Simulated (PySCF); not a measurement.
Unrelated species, one level of theory. Theory: TDDFT PBE0/def2-SVPD, vertical, gas phase, core orbitals frozen in the response, def2 core potentials past Kr in PySCF. Geometries: PBE0-D3(BJ)/def2-SVP; one conformer of each isolated species. Triplets are in the Tamm–Dancoff approximation. Atoms past krypton carry core potentials; spin–orbit coupling is left out.

Question: Rank by computed lowest singlet excitation energy, highest first.
A. `[H][Ga]([H])([H])<-[Te](C)C`
B. `[O+]#[C-]->[Ru+]1234([F])(<-[C-]#[O+])<-[cH]5[cH]->1[cH]->2[cH-]->3[cH]->45`
C. `[GeH2]([CH2][SiH2]Cl)[CH2][GeH3]`
D. `C[N]=[Nb]([NH2])([NH2])[NH2]`
E. `Fc1cc[nH]c1`

Answer: C (7.20 eV), E (5.70 eV), D (4.96 eV), A (4.59 eV), B (3.29 eV).

```tsv
SMILES	S1 (eV)	HOMO (eV)	first f ≥ 0.01 (nm)	α (au)	gap (eV)	S1 mainly
Cl[SiH2][CH2][GeH2][CH2][GeH3]	7.20	-8.43	172	125.1	8.31	H-1→L (51%)
Fc1cc[nH]c1	5.70	-6.31	194	52.2	6.95	H→L (99%)
C[N]=[Nb]([NH2])([NH2])[NH2]	4.96	-6.65	232	95.2	6.67	H-1→L (35%)
[H][Ga]([H])([H])<-[Te](C)C	4.59	-7.07	219	104.8	5.96	H→L (99%)
[O+]#[C-]->[Ru+]1234([F])(<-[C-]#[O+])<-[cH]5[cH]->1[cH]->2[cH-]->3[cH]->45	3.29	-6.79	306	112.7	5.31	H→L (94%)
```

H and L stand for HOMO and LUMO.

Timing: 5 timed runs behind this (TDDFT PBE0/def2-SVPD; inputs of 10 to 17 atoms) took 49 s to 27 min of wall time each (median 4.1 min), on one thread of various AMD EPYC, Arm Neoverse and Intel Xeon processors. The hosts were shared, so the times are rough.
